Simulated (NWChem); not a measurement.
Species: CH5AlCl2O; SMILES of its parts O.[Al]([CH3])([Cl])[Cl]

```xyz
10

Al    -0.3609    -0.1213     0.0000
Cl     0.7904    -0.3413     1.7999
Cl     0.7904    -0.3413    -1.7999
C     -2.2314    -0.6228     0.0000
H     -2.7561    -0.2447     0.8921
H     -2.7561    -0.2447    -0.8921
H     -2.3370    -1.7201     0.0000
O     -0.2003     1.8655     0.0000
H      0.3298     2.1007    -0.7798
H      0.3298     2.1007     0.7798
```
Atoms are numbered in this order, from 1.

Geometry: optimised at PBE0/def2-SVP.

Symmetry labels are those of Cs in the frame above (b1 and b2, or b-type labels, depend on it).

List the 6 lowest vertical singlet excitations from PBE/6-31+G* (spherical d), full TDDFT (NWChem).


| state | energy (eV) | oscillator strength | symmetry | leading excitation (squared amplitude) |
|---|---|---|---|---|
| S1 | 5.37 | 0.052 | a' | HOMO → LUMO (0.99) |
| S2 | 5.57 | 0.007 | a" | HOMO−1 → LUMO (1.00) |
| S3 | 5.93 | 0.002 | a" | HOMO−2 → LUMO (0.99) |
| S4 | 6.19 | 0.102 | a' | HOMO−3 → LUMO (0.97) |
| S5 | 6.36 | 0.002 | a' | HOMO−4 → LUMO (0.99) |
| S6 | 6.74 | 0.125 | a' | HOMO → LUMO+1 (0.95) |
